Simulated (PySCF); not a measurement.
Level of theory: PBE-D3(BJ)/def2-TZVP (PySCF 2.14.0). Gas-phase values, no solvent. One relaxed conformer stands for a flexible species; it need not be the lowest. Excitations are Tamm–Dancoff values on a coarser integration grid. The basis has no diffuse functions, so Rydberg states are missing or too high.

Reference species (SMILES): `[H]/N=[SiH]/[SiH2]N` (neutral, multiplicity 1).

- HOMO–LUMO gap: 3.39 eV
- HOMO: -5.98 eV
- S1 excitation (TDA): 3.63 eV
- T1 excitation (TDA): 3.00 eV

After one change: the HOMO–LUMO gap goes up by 0.80 eV; the HOMO goes up by 0.19 eV; the S1 excitation (TDA) rises by 0.64 eV; the T1 excitation (TDA) increases by 0.89 eV.

**Question.** Name the change that produced these shifts. The new species is one of these.
A) `N/[SiH]=N/[SiH3]`
B) `[H]/N=[Si](/N)[SiH3]`
C) `N[SiH2]N=[SiH2]`

**Answer.** A, `N/[SiH]=N/[SiH3]`
